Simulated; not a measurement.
Reactions of CH₄Cl₂SSi (`C[Si](S)(Cl)Cl`).

Calculated with an electronic-structure code (gas phase, PBE0-D4/def2-TZVP geometries, no zero-point term in ΔE). CCSD(T)/CBS is the MP2 limit (def2-TZVPP, def2-QZVPP) plus CCSD(T) − MP2 in def2-TZVPP, frozen cores. This one scheme is used for every species. DFT in def2-TZVPP. Each species was taken in one conformer, which may not be the lowest.

| reaction | PBE0-D4 (kJ/mol) | r2SCAN-D4 (kJ/mol) | CCSD/CBS(def2) (kJ/mol) |
| --- | --- | --- | --- |
| `C[Si](S)(Cl)Cl` + `CCC(O)O` → `C[Si](O)(S)Cl` + `CCC(O)Cl` | -9 | -15 | -13 |
| `C[Si](S)(Cl)Cl` + `CCC(C)(C)S` → `S[Si](S)(Cl)Cl` + `CCC(C)(C)C` | -50 | -49 | -49 |
| `C[Si](S)(Cl)Cl` + `C=COC` → `CO[Si](S)(Cl)Cl` + `C=CC` | -93 | -95 | -110 |
| `C[Si](S)(Cl)Cl` + `C=C[SiH2]N` → `C[Si](N)(S)Cl` + `C=C[SiH2]Cl` | -18 | -18 | -21 |
| `C[Si](S)(Cl)Cl` + `OC(=S)S` → `CSC(O)=S` + `S[SiH](Cl)Cl` | 65 | 65 | 66 |
| `C[Si](S)(Cl)Cl` + `O=CC1CO1` → `C[Si](S)(Cl)C=O` + `ClC1CO1` | 167 | 169 | 171 |
| `C[Si](S)(Cl)Cl` + `C1=C[SiH2]1` → `C[SiH](S)Cl` + `ClC1=C[SiH2]1` | 146 | 147 | 155 |
| `C[Si](S)(Cl)Cl` + `CCO` → `CCOC` + `S[SiH](Cl)Cl` | 96 | 95 | 95 |
| `C[Si](S)(Cl)Cl` + `FBBCl` → `S[Si](Cl)(Cl)Cl` + `CBBF` | 10 | 9 | 11 |
| `C[Si](S)(Cl)Cl` + `C#[C][AlH][OH]` → `C#C[Si](C)(Cl)Cl` + `[OH][AlH][SH]` | -28 | -29 | -29 |

Problem. Give the CCSD(T)/CBS values in the same order. (Best estimate.)

Solution. The calculation gave: -14, -48, -107, -20, 64, 169, 153, 96, 12, -28 kJ/mol.

Largest T1 diagnostic: 0.017, for `OC(=S)S`.

Wall times of runs on species here (6 to 20 atoms): PBE0-D4/def2-TZVPP single point (30 runs), 0.7 to 6.5 s each on 2 to 4 threads, plus one NVIDIA H100 GPU for 3 of the runs; PBE0-D4/def2-TZVP vibrational analysis (21 runs), 21 s to 5.3 min each on 2 to 4 threads. They ran on various AMD EPYC, Arm Neoverse and Intel Xeon processors (where recorded). Some hosts and some GPUs were shared with other jobs. The program was a development build.
